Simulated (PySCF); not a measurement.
Gas-phase reaction: 3 (CH3)2SiF2 + F2 = 2 SiH3F + C2F6 + Si(CH3)4

Computed with PySCF and rigid-rotor harmonic-oscillator thermochemistry at 1 bar. † marks an energy on the PBE0/def2-TZVP geometry and frequencies; other levels use their own. MP2 and CCSD(T) freeze the core. 6-31G* has spherical d functions here. All species are closed-shell singlets. B3LYP is the form with VWN-RPA correlation. MP2 isn't extrapolated to the basis-set limit; its ΔH°(298 K) is 353.4 kJ in def2-SVP and 488.8 kJ in def2-TZVPP. CCSD(T) isn't extrapolated to the basis-set limit. The harmonic model lacks anharmonicity and excited electronic states, which grow with temperature; levels with a mode under 35 cm⁻¹ are left out. Internal rotation in (CH3)2SiF2, C2F6, Si(CH3)4 is treated as a harmonic vibration of one conformer, which makes the entropy rough.

ΔH° and ΔS° at 298 K: B3LYP/6-31G* 414 kJ, -46 J/K; BLYP/def2-TZVP† 478 kJ, -51 J/K; CCSD(T)/def2-SVP† 334 kJ, -51 J/K; M06-2X/def2-TZVP† 461 kJ, -51 J/K; MP2/def2-SVP† 353 kJ, -51 J/K.

Q: With the heat capacities included, give log10 K (1 bar) at 500, 1200, 1600, 1800, 2000 K from B3LYP/6-31G*, BLYP/def2-TZVP†, CCSD(T)/def2-SVP†, M06-2X/def2-TZVP†, MP2/def2-SVP†.

A: 
```csv
T (K),B3LYP/6-31G*,BLYP/def2-TZVP†,CCSD(T)/def2-SVP†,M06-2X/def2-TZVP†,MP2/def2-SVP†
500,-45.7,-52.7,-37.6,-51.0,-39.7
1200,-20.5,-23.7,-17.4,-23.0,-18.3
1600,-16.0,-18.5,-13.7,-17.9,-14.4
1800,-14.5,-16.7,-12.5,-16.2,-13.1
2000,-13.3,-15.3,-11.5,-14.9,-12.1
```
